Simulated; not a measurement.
`C[SiH2]C(F)S`, charge 0, multiplicity 1.

Q: Give a relaxed structure at PBE0-D4/def2-TZVP. (An estimate is asked.)

A: Computed: 
Z-matrix (Å, degrees):
```
C
Si 1 1.866
H 1 1.093 2 109.9
H 1 1.092 2 110.5 3 119.0
H 1 1.092 2 112.1 3 -119.5
C 2 1.904 1 110.8 3 -171.1
H 2 1.488 1 110.4 3 -52.5
H 2 1.486 1 111.9 3 69.3
S 6 1.790 2 113.8 1 -58.2
F 6 1.394 2 109.3 1 67.5
H 6 1.095 2 110.4 1 -174.8
H 9 1.343 6 97.6 2 45.6
```
This is one stationary point; other conformers may exist.

Wall time of a run on this molecule: PBE0-D4/def2-TZVP vibrational analysis, 3.7 min. It ran on 4 threads (processor not recorded). Development build of the program.
